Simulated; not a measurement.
Am25+, 70 electrons, occupied as [Xe] 4f14 5d2.

All-electron calculation, scalar-relativistic Kohn-Sham, LDA (Slater exchange, VWN5 correlation), spin-polarised, spherical densities, finite nucleus; open shells are filled with parallel spins first (spin-orbit coupling, left out, can overturn this in heavy ions); Fermi nuclear charge, rms radius 5.9048 fm. Program: a radial shooting solver on a logarithmic mesh with Libxc functionals.

Energy parts (hartree):
total: -30111.3261
kinetic: 35886.0390
electron-nucleus: -75009.3311
Hartree: 9471.9412
exchange-correlation: -459.9752

Orbitals (lengths in bohr, moments of r in powers of bohr; <r^-3> diverges for s and p1/2; r(max) is where P^2 peaks):
[
 {"orbital": "1s up", "occ.": "1", "eigenvalue (hartree)": "-4628.577", "<1/r>": "129.8", "r(max)": "0.007670", "<r^-3>": "-"},
 {"orbital": "1s down", "occ.": "1", "eigenvalue (hartree)": "-4628.576", "<1/r>": "129.8", "r(max)": "0.007670", "<r^-3>": "-"},
 {"orbital": "2s up", "occ.": "1", "eigenvalue (hartree)": "-895.4042", "<1/r>": "30.64", "r(max)": "0.04599", "<r^-3>": "-"},
 {"orbital": "2s down", "occ.": "1", "eigenvalue (hartree)": "-895.3818", "<1/r>": "30.65", "r(max)": "0.04599", "<r^-3>": "-"},
 {"orbital": "2p up", "occ.": "3", "eigenvalue (hartree)": "-740.3634", "<1/r>": "25.17", "r(max)": "0.03963", "<r^-3>": "54470"},
 {"orbital": "2p down", "occ.": "3", "eigenvalue (hartree)": "-740.3435", "<1/r>": "25.17", "r(max)": "0.03963", "<r^-3>": "54470"},
 {"orbital": "3s up", "occ.": "1", "eigenvalue (hartree)": "-245.5583", "<1/r>": "11.28", "r(max)": "0.1304", "<r^-3>": "-"},
 {"orbital": "3s down", "occ.": "1", "eigenvalue (hartree)": "-245.5457", "<1/r>": "11.28", "r(max)": "0.1304", "<r^-3>": "-"},
 {"orbital": "3p up", "occ.": "3", "eigenvalue (hartree)": "-202.8133", "<1/r>": "9.744", "r(max)": "0.1338", "<r^-3>": "13400"},
 {"orbital": "3p down", "occ.": "3", "eigenvalue (hartree)": "-202.8001", "<1/r>": "9.744", "r(max)": "0.1338", "<r^-3>": "13400"},
 {"orbital": "3d up", "occ.": "5", "eigenvalue (hartree)": "-167.4359", "<1/r>": "9.009", "r(max)": "0.1095", "<r^-3>": "1448"},
 {"orbital": "3d down", "occ.": "5", "eigenvalue (hartree)": "-167.4178", "<1/r>": "9.009", "r(max)": "0.1095", "<r^-3>": "1448"},
 {"orbital": "4s up", "occ.": "1", "eigenvalue (hartree)": "-80.25006", "<1/r>": "4.956", "r(max)": "0.2891", "<r^-3>": "-"},
 {"orbital": "4s down", "occ.": "1", "eigenvalue (hartree)": "-80.22780", "<1/r>": "4.955", "r(max)": "0.2891", "<r^-3>": "-"},
 {"orbital": "4p up", "occ.": "3", "eigenvalue (hartree)": "-66.21128", "<1/r>": "4.332", "r(max)": "0.3102", "<r^-3>": "3631"},
 {"orbital": "4p down", "occ.": "3", "eigenvalue (hartree)": "-66.18848", "<1/r>": "4.332", "r(max)": "0.3102", "<r^-3>": "3631"},
 {"orbital": "4d up", "occ.": "5", "eigenvalue (hartree)": "-52.71547", "<1/r>": "3.924", "r(max)": "0.3122", "<r^-3>": "361.9"},
 {"orbital": "4d down", "occ.": "5", "eigenvalue (hartree)": "-52.68883", "<1/r>": "3.925", "r(max)": "0.3123", "<r^-3>": "362.1"},
 {"orbital": "4f up", "occ.": "7", "eigenvalue (hartree)": "-38.69227", "<1/r>": "3.601", "r(max)": "0.2679", "<r^-3>": "83.12"},
 {"orbital": "4f down", "occ.": "7", "eigenvalue (hartree)": "-38.66472", "<1/r>": "3.603", "r(max)": "0.2679", "<r^-3>": "83.20"},
 {"orbital": "5s up", "occ.": "1", "eigenvalue (hartree)": "-34.15182", "<1/r>": "2.376", "r(max)": "0.5834", "<r^-3>": "-"},
 {"orbital": "5s down", "occ.": "1", "eigenvalue (hartree)": "-34.04920", "<1/r>": "2.380", "r(max)": "0.5827", "<r^-3>": "-"},
 {"orbital": "5p up", "occ.": "3", "eigenvalue (hartree)": "-29.29875", "<1/r>": "2.104", "r(max)": "0.6402", "<r^-3>": "1063"},
 {"orbital": "5p down", "occ.": "3", "eigenvalue (hartree)": "-29.18345", "<1/r>": "2.107", "r(max)": "0.6394", "<r^-3>": "1067"},
 {"orbital": "5d up", "occ.": "2", "eigenvalue (hartree)": "-24.22802", "<1/r>": "1.876", "r(max)": "0.6947", "<r^-3>": "101.4"},
 {"orbital": "5d down", "occ.": "0", "eigenvalue (hartree)": "-24.10752", "<1/r>": "1.877", "r(max)": "0.6940", "<r^-3>": "101.6"},
 {"orbital": "6s up", "occ.": "0", "eigenvalue (hartree)": "-18.86245", "<1/r>": "1.366", "r(max)": "1.048", "<r^-3>": "-"},
 {"orbital": "6s down", "occ.": "0", "eigenvalue (hartree)": "-18.77605", "<1/r>": "1.361", "r(max)": "1.049", "<r^-3>": "-"},
 {"orbital": "6p up", "occ.": "0", "eigenvalue (hartree)": "-16.73301", "<1/r>": "1.239", "r(max)": "1.146", "<r^-3>": "447.7"},
 {"orbital": "6p down", "occ.": "0", "eigenvalue (hartree)": "-16.65993", "<1/r>": "1.234", "r(max)": "1.148", "<r^-3>": "444.0"}
]

The highest occupied level is 5d up at -659.28 eV. The spin density at the nucleus is -59.88 e/bohr^3 (1s -2.95, 2s -12.02, 3s 0.06, 4s 4.91, 5s -49.87). For comparison, the ionisation energy in NIST's Atomic Spectra Database is 680 eV (theoretical). In exact Kohn-Sham theory the highest level is minus the ionisation energy; the functional's error, spin-orbit coupling or QED terms that a run lacks, the filling of open shells and the uncertainty of a tabulated value can all part the two. Summed over all electrons, <r^2> = 9.234 bohr^2, which gives a Langevin (diamagnetic) susceptibility term of -7.31 x 10^-6 cm^3/mol. The electron density at the nucleus is 8.712e+06 e/bohr^3 (large components only). Spin moment in Bohr magnetons: 2.

Run time: the run behind this took 0.26 s (wall time) on one thread (processor not recorded).
